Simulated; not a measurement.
fac-VBr3(py)3 (C₁₅H₁₅Br₃N₃V). Total charge 0; triplet. Geometry PBE-D4/def2-SVP.

Cartesian coordinates in Å:
```
V 1.555 -0.965 0.734
Br 1.292 -2.357 2.719
N 1.237 0.412 -0.898
C 0.032 0.965 -1.178
C -0.162 1.867 -2.227
C 0.934 2.221 -3.030
C 2.181 1.649 -2.743
C 2.298 0.752 -1.675
H -0.804 0.664 -0.530
H -1.164 2.283 -2.406
H 0.816 2.929 -3.863
H 3.073 1.890 -3.339
H 3.254 0.279 -1.410
Br 2.852 -2.479 -0.692
N 0.400 0.614 1.825
C -0.683 0.344 2.588
C -1.425 1.336 3.239
C -1.031 2.675 3.110
C 0.100 2.959 2.332
C 0.783 1.909 1.710
H -0.937 -0.718 2.706
H -2.294 1.048 3.849
H -1.587 3.479 3.615
H 0.468 3.988 2.209
H 1.698 2.085 1.126
Br 3.588 0.232 1.423
N -0.251 -1.978 -0.135
C -0.329 -2.106 -1.482
C -1.403 -2.727 -2.127
C -2.450 -3.256 -1.359
C -2.361 -3.152 0.035
C -1.251 -2.515 0.601
H 0.530 -1.727 -2.052
H -1.402 -2.802 -3.224
H -3.307 -3.754 -1.836
H -3.135 -3.572 0.694
H -1.115 -2.472 1.692
```

The 6-31G sets use Cartesian d functions. B3LYP takes the VWN-RPA correlation. Single mean-field runs in def2-SVP, def2-TZVP are fitted with def2-universal-jkfit. At HF/STO-3G the charge 0 triplet is spin-contaminated (final ⟨S²⟩ up to 4.96, 2.00 for a pure state).

Task: Estimate the α-spin orbital energies around the gap (eV) with HF/STO-3G, PBE-D4/def2-SVP, r2SCAN-D4/def2-TZVP, B3LYP-D4/6-31G, r2SCAN0-D4/def2-TZVP.

Result: 
```
orbital  HF/STO-3G  PBE-D4/def2-SVP  r2SCAN-D4/def2-TZVP  B3LYP-D4/6-31G  r2SCAN0-D4/def2-TZVP
 HOMO−5      -6.08            -5.97                -6.44           -6.96                 -7.64
 HOMO−4      -5.51            -5.36                -5.77           -6.08                 -6.75
 HOMO−3      -5.41            -5.21                -5.63           -5.94                 -6.63
 HOMO−2      -5.28            -4.95                -5.37           -5.67                 -6.42
 HOMO−1      -5.20            -4.05                -4.68           -5.52                 -6.34
   HOMO      -5.05            -3.97                -4.58           -5.41                 -6.31
   LUMO       5.29            -3.59                -3.67           -2.44                 -2.44
 LUMO+1       5.73            -2.58                -2.71           -2.02                 -2.01
 LUMO+2       5.82            -2.45                -2.53           -1.76                 -1.77
 LUMO+3       6.64            -2.43                -2.46           -1.68                 -1.65
 LUMO+4       6.97            -2.13                -2.13           -1.42                 -1.36
 LUMO+5       7.03            -2.00                -1.97           -1.20                 -1.16
 β HOMO      -5.07            -4.93                -5.34           -5.64                 -6.29
 β LUMO       5.95            -2.89                -2.93           -2.23                 -2.20
```

Cost: 5 timed runs behind this (inputs of 37 atoms) needed 8.5 to 36 s of wall time each (median 19 s), on one NVIDIA H100 GPU, with 2 threads of AMD EPYC 7R13. Of these: PBE-D4/def2-SVP single point, 13 s; r2SCAN-D4/def2-TZVP single point, 19 s; r2SCAN0-D4/def2-TZVP single point, 26 s; B3LYP-D4/6-31G single point, 36 s. Launch command: `dft run in.yaml --threads 2 --pin off --events-out ev --progress --plain --max-ram 32768MiB --backend cuda --devices 0, --max-vram 18GiB`. The times give a sense of scale, and aren't a controlled comparison. The hosts and some GPUs were shared, so the times are rough. The program was a development build.
